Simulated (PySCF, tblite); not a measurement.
Isomers of C6H11ClO2Si, one GFN2-xTB conformer each. Single-point energies are computed at PBE0/pcSseg-1 (PySCF, gas phase, no added dispersion term), electronic only.

Task: Rank them by PBE0/pcSseg-1 energy, lowest first (kcal/mol).
A. `[CH3:1][C:2](=[O:3])/[C:4](=[CH:5]/[O:6][SiH3:7])[C@@H:8]([CH3:9])[Cl:10]` with C1–C2–C4–C5 -3°, C4–C5–O6–Si7 -157°, C2–C4–C8–C9 117°
B. `[CH3:1][C:2](=[O:3])[O:4][Si@@H:5]([Cl:6])[CH2:7][CH:8]1[CH2:9][CH2:10]1` with C1–C2–O4–Si5 179°, C2–O4–Si5–Cl6 -177°, O4–Si5–C7–C8 -50°, Si5–C7–C8–C9 155°
C. `[Cl:1][C@H:2]1[CH2:3][O:4][Si@H:5]([CH:6]2[CH2:7][CH2:8]2)[O:9][CH2:10]1` with O4–Si5–C6–C7 87°, Cl1–C2–C3–O4 -177°, C2–C3–O4–Si5 -46°, C3–O4–Si5–C6 147°, Si5–C6–C7–C8 108°
D. `[CH3:1][CH2:2][O:3][C:4](=[O:5])/[C:6]([Cl:7])=[CH:8]/[SiH2:9][CH3:10]` with C1–C2–O3–C4 -81°, C2–O3–C4–O5 -3°, O3–C4–C6–Cl7 2°, C6–C8–Si9–C10 -177°
E. `[Cl:1][Si@@H:2]1[CH2:3][O:4][CH2:5][C@H:6]([CH:7]2[CH2:8][CH2:9]2)[O:10]1` with C5–C6–C7–C8 86°, Cl1–Si2–C3–O4 -149°, Si2–C3–O4–C5 58°, C3–O4–C5–C6 -75°, O4–C5–C6–C7 -178°

Result: B (0.0), C (28.2), E (31.3), A (56.0), D (57.3).

As drawn, the lowest has a three-membered ring and an Si–O bond, which the highest lacks; the highest has a C=C bond outside aromatic rings, which the lowest lacks. Neighbours under 2.5 kcal/mol apart (CC(=O)/C(=C/O[SiH3])[C@@H](C)Cl and CCOC(=O)/C(Cl)=C/[SiH2]C) can change places with a better method, another conformer or zero-point energy. GFN2-xTB itself gives, in the same order: 0.0, 4.8, 8.9, 30.8, 63.9. Both levels put the same isomer lowest; measured from each level's own lowest isomer, the values differ by up to 25.2 kcal/mol (CC(=O)/C(=C/O[SiH3])[C@@H](C)Cl: 30.8 against 56.0).

Task: Which frontier levels, dipoles and rotational constants go with these structures?

Result: 
```
                         SMILES  HOMO (eV, PBE0/pcSseg-1)  LUMO (eV)  dipole (D)        A, B, C (MHz)
       CC(=O)O[Si@@H](Cl)CC1CC1                     -7.86      -0.08        1.01  923.1, 909.9, 555.1
     Cl[C@H]1CO[Si@H](C2CC2)OC1                     -7.99       0.65        1.02   3138, 464.7, 428.8
    Cl[Si@@H]1COC[C@H](C2CC2)O1                     -6.97       0.54        1.57   1649, 612.3, 479.4
CC(=O)/C(=C/O[SiH3])[C@@H](C)Cl                     -7.27      -1.51        4.98   1152, 687.9, 507.4
       CCOC(=O)/C(Cl)=C/[SiH2]C                     -7.71      -1.80        0.53   2044, 442.6, 381.9
```

Task: What happens when harmonic zero-point energies from GFN2-xTB frequencies are added?

Result: 
| SMILES | ZPE (kcal/mol) | electronic (kcal/mol) | with ZPE (kcal/mol) |
| --- | --- | --- | --- |
| CC(=O)O[Si@@H](Cl)CC1CC1 | 100.1 | 0.0 | 0.0 |
| Cl[C@H]1CO[Si@H](C2CC2)OC1 | 102.0 | 28.2 | 30.1 |
| Cl[Si@@H]1COC[C@H](C2CC2)O1 | 102.0 | 31.3 | 33.2 |
| CC(=O)/C(=C/O[SiH3])[C@@H](C)Cl | 95.9 | 56.0 | 51.7 |
| CCOC(=O)/C(Cl)=C/[SiH2]C | 96.8 | 57.3 | 54.0 |

The zero-point energies span 6.1 kcal/mol. The order is unchanged.

Wall times with 21 atoms in the input: PBE0/pcSseg-1 NMR shielding in PySCF (5 runs), 37 s to 2.8 min each. They ran on one thread of various Arm Neoverse and Intel Xeon processors. The times give a sense of scale. The hosts were shared with other jobs, which can slow a run.
